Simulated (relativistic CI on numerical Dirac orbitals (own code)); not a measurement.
## Am XL: computed level list

These numbers are calculated, not measured: Dirac-Coulomb-Breit CI, separate exchange-only KLI orbitals for each configuration, a model potential for QED, unscaled Slater integrals (own radial code, finite nucleus).

CI space (outside the closed core [Ar] 3d10): 4s²4p⁶4d¹⁰4f¹⁰, 4s²4p⁶4d⁹4f¹¹, 4s²4p⁶4d¹⁰4f⁹5s, 4s²4p⁶4d⁸4f¹², 4s²4p⁶4d¹⁰4f⁸5s², 4s²4p⁶4d¹⁰4f⁹5p, 4s²4p⁵4d¹⁰4f¹¹, 4s²4p⁶4d¹⁰4f⁸5s5p, 4s²4p⁶4d⁹4f¹⁰5s, 4s4p⁶4d¹⁰4f¹¹, 4s²4p⁴4d¹⁰4f¹², 4s²4p⁶4d¹⁰4f⁹6s, 4p⁶4d¹⁰4f¹², 4s4p⁶4d⁹4f¹², 4s4p⁵4d¹⁰4f¹², 4p⁶4d¹⁰4f¹¹5s, 4p⁶4d¹⁰4f¹¹5p. Levels of other configurations are missing.

The lowest level is 4s²4p⁶4d¹⁰4f¹⁰ ⁵I8, with 59 % of that term; Hund's rules for 4s²4p⁶4d¹⁰4f¹⁰ give ⁵I with J = 8, in agreement.

```csv
No.,Configuration,Term,J,E (eV),%,Next component (%),Landé g,jj configuration (%)
1,4s²4p⁶4d¹⁰4f¹⁰,⁵I,8,0.0000,59,33 ³K,1.184,4f7/2^4 (93)
2,4s²4p⁶4d¹⁰4f¹⁰,³G,5,6.0700,47,20 ⁵F,1.177,4f7/2^4 (95)
3,4s²4p⁶4d¹⁰4f¹⁰,³D,2,7.0448,29,24 ³P,1.190,4f7/2^4 (98)
4,4s²4p⁶4d¹⁰4f¹⁰,³H,6,9.6091,48,24 ⁵G,1.163,4f7/2^4 (83)
5,4s²4p⁶4d¹⁰4f¹⁰,³F,4,11.3190,49,22 ⁵F,1.195,4f7/2^4 (88)
6,4s²4p⁶4d¹⁰4f¹⁰,³F,4,12.2752,36,25 ¹G,1.106,4f7/2^4 (89)
7,4s²4p⁶4d¹⁰4f¹⁰,⁵I,7,13.2872,79,18 ³K,1.139,4f5/2^5 4f7/2^5 (95)
8,4s²4p⁶4d¹⁰4f¹⁰,¹D,2,16.3035,27,19 ³P,1.226,4f7/2^4 (74)
9,4s²4p⁶4d¹⁰4f¹⁰,⁵I,8,17.2215,33,23 ¹L,1.094,4f5/2^5 4f7/2^5 (89)
10,4s²4p⁶4d¹⁰4f¹⁰,⁵F,5,18.8028,36,26 ³H,1.124,4f5/2^5 4f7/2^5 (92)
11,4s²4p⁶4d¹⁰4f¹⁰,³G,4,19.3595,36,26 ⁵F,1.060,4f5/2^5 4f7/2^5 (96)
12,4s²4p⁶4d¹⁰4f¹⁰,⁵G,6,19.7624,48,28 ⁵I,1.206,4f5/2^5 4f7/2^5 (85)
13,4s²4p⁶4d¹⁰4f¹⁰,⁵F,3,20.4578,47,29 ³D,1.225,4f5/2^5 4f7/2^5 (97)
14,4s²4p⁶4d¹⁰4f¹⁰,³D,1,20.5733,52,29 ⁵F,0.540,4f5/2^5 4f7/2^5 (99)
15,4s²4p⁶4d¹⁰4f¹⁰,³F,2,21.0131,35,32 ⁵S,1.249,4f5/2^5 4f7/2^5 (91)
16,4s²4p⁶4d¹⁰4f¹⁰,³L,9,21.2586,81,19 ³M,1.086,4f5/2^5 4f7/2^5 (100)
17,4s²4p⁶4d¹⁰4f¹⁰,⁵G,5,22.2254,48,25 ⁵F,1.239,4f5/2^5 4f7/2^5 (88)
18,4s²4p⁶4d¹⁰4f¹⁰,³I,7,23.0008,44,29 ³K,1.052,4f5/2^5 4f7/2^5 (92)
19,4s²4p⁶4d¹⁰4f¹⁰,⁵D,4,23.9647,32,15 ⁵I,1.124,4f5/2^5 4f7/2^5 (85)
20,4s²4p⁶4d¹⁰4f¹⁰,³F,3,23.9683,42,30 ⁵G,1.041,4f5/2^5 4f7/2^5 (95)
21,4s²4p⁶4d¹⁰4f¹⁰,³M,10,24.2915,86,14 ¹N,1.080,4f5/2^5 4f7/2^5 (97)
22,4s²4p⁶4d¹⁰4f¹⁰,³P,0,24.7736,57,25 ⁵D,,4f7/2^4 (70)
23,4s²4p⁶4d¹⁰4f¹⁰,³K,6,25.7949,27,27 ¹I,1.005,4f5/2^5 4f7/2^5 (91)
24,4s²4p⁶4d¹⁰4f¹⁰,³I,5,26.5283,25,24 ¹H,1.006,4f5/2^5 4f7/2^5 (90)
25,4s²4p⁶4d¹⁰4f¹⁰,⁵D,3,26.9789,39,35 ³F,1.269,4f5/2^5 4f7/2^5 (92)
26,4s²4p⁶4d¹⁰4f¹⁰,³H,4,27.9312,35,33 ¹G,0.982,4f5/2^5 4f7/2^5 (94)
27,4s²4p⁶4d¹⁰4f¹⁰,³P,2,28.1903,27,20 ¹D,1.139,4f5/2^5 4f7/2^5 (80)
28,4s²4p⁶4d¹⁰4f¹⁰,³I,6,28.1946,31,29 ³H,1.052,4f5/2^5 4f7/2^5 (81)
29,4s²4p⁶4d¹⁰4f¹⁰,¹L,8,28.7362,41,29 ³K,1.028,4f5/2^5 4f7/2^5 (85)
30,4s²4p⁶4d¹⁰4f¹⁰,⁵I,6,29.8273,52,31 ³H,1.104,4f5/2^4 4f7/2^6 (87)
31,4s²4p⁶4d¹⁰4f¹⁰,¹K,7,30.6109,46,30 ³K,1.034,4f5/2^5 4f7/2^5 (82)
32,4s²4p⁶4d¹⁰4f¹⁰,³P,1,30.8017,48,40 ⁵D,1.347,4f5/2^5 4f7/2^5 (82)
33,4s²4p⁶4d¹⁰4f¹⁰,³F,2,31.2395,60,11 ¹D,0.832,4f5/2^5 4f7/2^5 (81)
34,4s²4p⁶4d¹⁰4f¹⁰,³G,3,31.8702,42,35 ³F,0.934,4f5/2^5 4f7/2^5 (78)
35,4s²4p⁶4d¹⁰4f¹⁰,¹G,4,32.1230,31,31 ³G,1.005,4f5/2^5 4f7/2^5 (74)
36,4s²4p⁶4d¹⁰4f¹⁰,⁵I,5,32.4704,32,25 ⁵G,1.090,4f5/2^4 4f7/2^6 (74)
37,4s²4p⁶4d¹⁰4f¹⁰,³H,5,33.9666,47,25 ³G,1.061,4f5/2^5 4f7/2^5 (77)
38,4s²4p⁶4d¹⁰4f¹⁰,⁵I,4,34.2738,27,25 ¹G,1.001,4f5/2^4 4f7/2^6 (78)
39,4s²4p⁶4d¹⁰4f¹⁰,⁵F,2,34.3015,60,30 ¹D,1.013,4f5/2^4 4f7/2^6 (94)
40,4s²4p⁶4d¹⁰4f¹⁰,³K,8,34.6098,37,34 ³M,1.022,4f5/2^4 4f7/2^6 (94)
41,4s²4p⁶4d¹⁰4f¹⁰,³I,7,34.9764,44,23 ³L,1.051,4f5/2^4 4f7/2^6 (81)
42,4s²4p⁶4d¹⁰4f¹⁰,³G,3,35.6675,35,20 ³D,1.017,4f5/2^4 4f7/2^6 (87)
43,4s²4p⁶4d¹⁰4f¹⁰,³P,1,36.2557,44,30 ⁵F,1.047,4f5/2^4 4f7/2^6 (83)
44,4s²4p⁶4d¹⁰4f¹⁰,⁵S,2,36.5776,29,22 ¹D,1.225,4f5/2^4 4f7/2^6 (93)
45,4s²4p⁶4d¹⁰4f¹⁰,⁵G,4,36.7428,49,25 ³F,1.182,4f5/2^4 4f7/2^6 (89)
```

Energies count from the lowest computed level. Filled j subshells are mostly left out of the jj labels.

The mean weight of the leading LS term, summed over parents, in these 45 levels is 43 %, and that of the leading jj configuration (from the same eigenvectors) 88 %, so the LS labels are nominal.

At this charge energies of transitions that change n are usually good to better than 1 %, and those within a shell (Δn = 0) to a few per cent. Terms inside the open d or f shell come out too wide with unscaled integrals, by 10 to 20 % near the neutral atom and by less at high charge.

LS names give the leading component of a level, which can be under half, so a name can repeat, a term be missing and a line seem to break the LS rules.

The calculation behind this took 17 s of wall time on one thread (processor not recorded).
